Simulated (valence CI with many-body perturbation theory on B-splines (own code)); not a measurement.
The numbers below are computed, except where a source is named.
Level structure of Pu V

Method: configuration interaction combined with many-body perturbation theory (CI+MBPT): four valence electrons over a frozen Dirac-Fock core [Rn], a basis of 8 s, 8 p, 9 d, 9 f, 6 g, 3 h, 2 i functions for each j, with the one-electron correlation potential Σ1 (screened to all orders), the two-electron term Σ2, the three-electron term Σ3, Breit, model QED; the open f shell's mean field enters the energy denominators; selected single and double excitations, second order for the rest, scaled by the run's own slope (own B-spline code, finite nucleus).

With an open or low-lying f shell, different configurations can be misplaced against each other by up to about 5,000 cm⁻¹. No measured levels were compared; by estimate terms of the open shell hold to a few per cent of their energy, and close levels can change places. Core correlation moves these levels by up to 7100 cm⁻¹, and in measured spectra 5 to 20 % of such shifts remained as error; rates that hang on mixing are uncertain with them. Among the levels kept, up to 380 cm⁻¹ of a level comes from second order outside the variational space, and about a tenth of that is noise between levels of different J, which matters for small intervals. Only levels of the ground parity were solved; by the run's estimate the other parity begins above the list, which can be wrong where configurations are misplaced.

Levels 1 to 45 of 68, with energies above the lowest level, (5f5/2^4) J=4. "Leading %" is the weight of the configuration and term that name the level; weights of strongly mixed levels are sums over their largest components and can fall short. In the jj column 3d3/2^4 stands for four electrons in 3d with j = 3/2.

```tsv
No.	Configuration	Term	J	E (eV)	Leading %	Leading jj	g	Second component
1	5f4	5I	4	0.0000	78	5f5/2^4 (61 %)	0.648	18 % 5f4 3H
2	5f4	5I	5	0.6296	89	5f5/2^3 5f7/2 (79 %)	0.913	9 % 5f4 3H
3	5f4	5I	6	1.159	86	5f5/2^2 5f7/2^2 (56 %)	1.054	8 % 5f4 3K
4	5f4	5F	2	1.235	32	5f5/2^4 (81 %)	0.930	22 % 5f4 3F
5	5f4	5F	1	1.522	79	5f5/2^3 5f7/2 (87 %)	0.116	18 % 5f4 3D
6	5f4	5I	7	1.578	69	5f5/2^2 5f7/2^2 (43 %)	1.126	22 % 5f4 3K
7	5f4	3G	4	1.660	27	5f5/2^3 5f7/2 (58 %)	1.037	14 % 5f4 3H
8	5f4	5F	3	1.824	67	5f5/2^3 5f7/2 (80 %)	1.160	14 % 5f4 3G
9	5f4	5G	2	1.882	54	5f5/2^3 5f7/2 (82 %)	0.686	15 % 5f4 5F
10	5f4	5S	2	1.926	51	5f5/2^3 5f7/2 (61 %)	1.606	20 % 5f4 3P
11	5f4	5I	8	1.929	50	5f5/2^3 5f7/2 (44 %)	1.162	32 % 5f4 3K
12	5f4	5G	3	2.015	61	5f5/2^3 5f7/2 (93 %)	0.930	19 % 5f4 3G
13	5f4	3K	6	2.335	81	5f5/2^2 5f7/2^2 (56 %)	0.891	10 % 5f4 5I
14	5f4	5F	5	2.367	32	5f5/2^3 5f7/2 (52 %)	1.221	29 % 5f4 3G
15	5f4	5F	4	2.439	65	5f5/2^2 5f7/2^2 (70 %)	1.238	12 % 5f4 5G
16	5f4	3L	7	2.522	50	5f5/2^3 5f7/2 (49 %)	0.982	23 % 5f4 5I
17	5f4	3M	8	2.759	39	5f5/2^3 5f7/2 (50 %)	1.032	29 % 5f4 5I
18	5f4	5G	4	2.824	60	5f5/2^2 5f7/2^2 (81 %)	1.029	26 % 5f4 3H
19	5f4	3D	2	2.914	24	5f5/2^2 5f7/2^2 (72 %)	1.178	23 % 5f4 5F
20	5f4	3G	3	2.973	60	5f5/2^2 5f7/2^2 (86 %)	0.870	21 % 5f4 5G
21	5f4	5F	5	2.977	45	5f5/2^2 5f7/2^2 (52 %)	1.275	31 % 5f4 5G
22	5f4	5D	0	3.032	69	5f5/2^4 (66 %)		27 % 5f4 3P
23	5f4	3P	1	3.145	54	5f5/2^2 5f7/2^2 (84 %)	1.085	23 % 5f4 3D
24	5f4	1D	2	3.215	38	5f5/2^2 5f7/2^2 (64 %)	1.008	37 % 5f4 3F
25	5f4	3I	5	3.340	46	5f5/2^2 5f7/2^2 (66 %)	1.019	26 % 5f4 5G
26	5f4	3F	4	3.368	48	5f5/2^2 5f7/2^2 (69 %)	1.220	20 % 5f4 5D
27	5f4	3H	5	3.386	49	5f5/2^2 5f7/2^2 (36 %)	1.048	18 % 5f4 1H
28	5f4	3D	3	3.400	38	5f5/2^2 5f7/2^2 (78 %)	1.269	26 % 5f4 3F
29	5f4	5D	1	3.414	76	5f5/2^3 5f7/2 (75 %)	1.482	21 % 5f4 3P
30	5f4	5G	6	3.414	67	5f5/2^2 5f7/2^2 (52 %)	1.267	24 % 5f4 3H
31	5f4	3P	0	3.438	95	5f5/2^2 5f7/2^2 (92 %)		
32	5f4	3L	8	3.560	62	5f5/2^2 5f7/2^2 (89 %)	1.004	26 % 5f4 1L
33	5f4	3F	2	3.607	48	5f5/2^2 5f7/2^2 (87 %)	0.754	18 % 5f4 5G
34	5f4	3M	9	3.615	60	5f5/2^2 5f7/2^2 (96 %)	1.050	39 % 5f4 3L
35	5f4	3K	7	3.661	50	5f5/2 5f7/2^3 (65 %)	0.977	38 % 5f4 3L
36	5f4	5D	2	3.756	80	5f5/2^2 5f7/2^2 (59 %)	1.454	9 % 5f4 3P
37	5f4	3I	6	3.756	48	5f5/2^2 5f7/2^2 (70 %)	1.100	38 % 5f4 3H
38	5f4	3F	4	3.774	30	5f5/2^3 5f7/2 (59 %)	1.099	20 % 5f4 3H
39	5f4	3M	8	3.858	34	5f5/2^2 5f7/2^2 (45 %)	1.044	34 % 5f4 3K
40	5f4	3I	7	4.027	64	5f5/2^2 5f7/2^2 (76 %)	1.091	24 % 5f4 1K
41	5f4	3G	4	4.031	55	5f5/2 5f7/2^3 (52 %)	1.090	18 % 5f4 3F
42	5f4	3H	6	4.043	52	5f5/2^2 5f7/2^2 (52 %)	1.109	18 % 5f4 1I
43	5f4	5D	3	4.094	51	5f5/2^2 5f7/2^2 (53 %)	1.363	29 % 5f4 3D
44	5f4	3F	3	4.279	73	5f5/2 5f7/2^3 (55 %)	1.071	11 % 5f4 3G
45	5f4	3F	2	4.325	41	5f5/2 5f7/2^3 (78 %)	1.135	35 % 5f4 3P
```

Where two levels of one J and parity lie close, their mixing, g and order are uncertain.

The ionisation energy to 5f3 4I°_9/2 of the next ion comes out as 51.254 eV (NIST: 49 ± 1.9 eV (theoretical)). All 68 levels together are meant to be complete up to 5.386 eV.

Cost: the run behind this needed 11 min of wall time on one thread of Intel Xeon at 2.3 GHz. The host was shared, so the time is rough.
